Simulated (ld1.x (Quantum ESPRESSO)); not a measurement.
## Debugging a pseudopotential input (Si, ld1.x (Quantum ESPRESSO) 7.5)

Command:

```bash
ld1.x < Si.in > Si.out
```

Input:

```
&input
   title='Si', zed=14., rel=1, dft='BP', iswitch=3, latt=1,
   config='[Ne] 3s1.75 3p2.25 3d-2',
   nld=3, rlderiv=2.30, eminld=-3.0, emaxld=5.0, deld=0.02
 /
 &inputp
   pseudotype=3, lpaw=.true., tm=.true., lloc=2,
   nlcc=.true., new_core_ps=.true., rcore=0.95,
   which_augfun='PSQ', rmatch_augfun_nc=.true.,
   file_pseudopw='Si.UPF', file_wfcaegen='ae.wfc', file_wfcncgen='nc.wfc', file_beta='beta', file_chi='chi', file_wfcusgen='us.wfc'
 /
5
3S  1  0   1.75   0.00  1.35  1.60  0.0
3S  1  0   0.00  -0.40  1.35  1.60  0.0
3P  2  1   2.25   0.00  1.80  2.05  0.0
3P  2  1   0.00   1.35  1.80  2.05  0.0
3D  3  2  -2.00   0.25  2.10  2.10  0.0
 &test
   configts(1)='3s1.75 3p2.25'
 /
```

Output:

```
Program LD1 v.7.5

 %%%%%%%%%%%%%%%%%%%%%%%%%%%%%%%%%%%%%%%%%%%%%%%%%%%%%%%%%%%%%%%%%%%%%%%%%%%%%%
     Error in routine ld1_readin (1):
     Latter correction not implemented in PAW
 %%%%%%%%%%%%%%%%%%%%%%%%%%%%%%%%%%%%%%%%%%%%%%%%%%%%%%%%%%%%%%%%%%%%%%%%%%%%%%

     stopping ...
```

Problem. This input was made by a single change from one that runs to its end. What was changed?

Solution. The change: Latter correction switched on. The program refuses the input: "ld1_readin: Latter correction not implemented in PAW".
